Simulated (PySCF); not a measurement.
osmium atom (Os), quintet (core potentials on Os).

PySCF was given this input:
```python
from pyscf import gto, scf, dft

mol = gto.M(
    atom='''
Os    0.00000000    0.00000000    0.00000000
''',
    basis='def2-svp',
    ecp={'Os': 'def2-svp'},
    spin=4,
    verbose=3,
)

mf = dft.UKS(mol)
mf.xc = 'tpss'
mf.kernel()
```

Task: What does this run give for the total energy, dipole moment, HOMO energy, number of basis functions, <S^2>?

Result: 
```
Item                              Result
-------------------------  -------------
total energy               -90.538738 Ha
dipole moment                     0.00 D
HOMO energy                     -5.08 eV
number of basis functions             32
<S^2>                              6.010
```

These values belong to the state on which the SCF converged, which isn't shown to be the lowest.
